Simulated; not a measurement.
The numbers below are computed, except where a source is named.
Kinetic energies: the exact non-interacting value of the Kohn-Sham orbitals and orbital-free approximations, in hartree. Species: P3+ [Ne] 3s2; B4+ 1s1; Mt4+ [Rn] 5f14 6d5. Level of theory: non-relativistic Kohn-Sham, exchange-only LDA, spin-polarised, spherical densities, point nucleus (a radial shooting solver on a logarithmic mesh with Libxc functionals). Every spin shell is full or empty, so the densities are truly spherical. Functionals are evaluated on that one density, not self-consistently.

[
 {"functional": "exact", "P3+": "336.774", "B4+": "12.2792", "Mt4+": "38362.3"},
 {"functional": "Thomas-Fermi", "P3+": "311.68", "B4+": "11.251", "Mt4+": "36764"},
 {"functional": "von Weizsacker", "P3+": "210.25", "B4+": "12.279", "Mt4+": "12229"},
 {"functional": "TF + vW", "P3+": "521.93", "B4+": "23.530", "Mt4+": "48993"},
 {"functional": "TF + vW/5", "P3+": "353.73", "B4+": "13.707", "Mt4+": "39210"},
 {"functional": "APBEK", "P3+": "337.76", "B4+": "12.535", "Mt4+": "38383"},
 {"functional": "revAPBEK", "P3+": "339.03", "B4+": "12.644", "Mt4+": "38427"},
 {"functional": "Thakkar", "P3+": "336.71", "B4+": "12.578", "Mt4+": "38034"},
 {"functional": "DePristo-Kress", "P3+": "336.92", "B4+": "12.637", "Mt4+": "38286"},
 {"functional": "Ernzerhof", "P3+": "337.30", "B4+": "13.097", "Mt4+": "38191"}
]

Timing: 3 timed runs behind this took 0.08 to 0.49 s of wall time each, on one thread (processor not recorded).
